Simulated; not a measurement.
Results of a calculation; reference values are marked as such.
Hs VI, 103 electrons, occupied as [Xe] 4f14 5d10 5f14 6s1 6p6 6d3 6f1 (not the ground configuration).

Code: a radial shooting solver on a logarithmic mesh with Libxc functionals. Model: scalar-relativistic Kohn-Sham, exchange-only r2SCAN, spin-polarised, spherical densities, finite nucleus; open shells are filled with parallel spins first (spin-orbit coupling, left out, can overturn this in heavy ions); meta-GGA in the generalised Kohn-Sham scheme; Fermi nuclear charge, rms radius 5.97 fm (estimated from 0.836 A^(1/3) + 0.57 fm).

Energy parts (eV):
total: -1156845.99
kinetic: 1486127.19
electron-nucleus: -3036164.06
Hartree: 410243.64
exchange: -17052.76

Orbitals (lengths in bohr, moments of r in powers of bohr; r(max) is where P^2 peaks):
orbital  occ.  eigenvalue (eV)    r(max)      <r^2>       <r^4>
1s up       1        -174371.3  0.005801  0.0001598   7.846e-08
1s down     1        -174371.1  0.005801  0.0001598   7.846e-08
2s up       1        -34964.84   0.03681   0.002333   9.792e-06
2s down     1        -34964.57   0.03681   0.002333   9.792e-06
2p up       3        -26951.89   0.03346   0.002341  0.00001108
2p down     3        -26951.64   0.03346   0.002341  0.00001108
3s up       1        -9337.768    0.1059    0.01509   0.0003462
3s down     1        -9337.647    0.1059    0.01509   0.0003462
3p up       3        -7182.185    0.1132    0.01763   0.0004875
3p down     3        -7182.059    0.1132    0.01763   0.0004874
3d up       5        -5765.315   0.09364    0.01499   0.0003900
3d down     5        -5765.106   0.09364    0.01499   0.0003900
4s up       1        -2664.164    0.2348    0.06764    0.006514
4s down     1        -2663.847    0.2348    0.06764    0.006513
4p up       3        -1963.864    0.2595    0.08375     0.01014
4p down     3        -1963.575    0.2595    0.08374     0.01014
4d up       5        -1421.428    0.2621    0.09044     0.01239
4d down     5        -1421.080    0.2621    0.09042     0.01239
4f up       7        -903.0678    0.2223    0.08292     0.01166
4f down     7        -902.7265    0.2223    0.08289     0.01165
5s up       1        -711.7554    0.4720     0.2676     0.09937
5s down     1        -711.0022    0.4721     0.2677     0.09935
5p up       3        -483.4254    0.5352     0.3528      0.1755
5p down     3        -482.7560    0.5353     0.3525      0.1749
5d up       5        -289.1731    0.5901     0.4591      0.3110
5d down     5        -288.3491    0.5900     0.4571      0.3072
5f up       7        -109.7414    0.6674     0.7328      0.9210
5f down     7        -108.2288    0.6656     0.7160      0.8687
6s up       1        -171.8719    0.9539      1.159       1.883
6s down     0        -168.6159    0.9500      1.142       1.824
6p up       3        -111.9766     1.148      1.742       4.305
6p down     3        -107.6082     1.141      1.710       4.151
6d up       3         -62.4293     1.453      3.006       13.34
6d down     0         -57.2731     1.436      2.974       13.22
6f up       1         -28.4568     2.447      8.661       112.3

The highest occupied level is 6f up at -28.457 eV. The configuration is held as typed, so some empty levels lie below it. The spin density at the nucleus is 9239 e/bohr^3 (1s 37, 2s -1, 3s 16, 4s 22, 5s 21, 6s 9144). The density falls to 0.001 e/bohr^3 at r = 3.88 bohr. Spin moment in Bohr magnetons: 5. The electron density at the nucleus is 2.818e+07 e/bohr^3 (large components only).

Time and hardware: the run behind this took 0.28 s of wall time on one thread (processor not recorded).
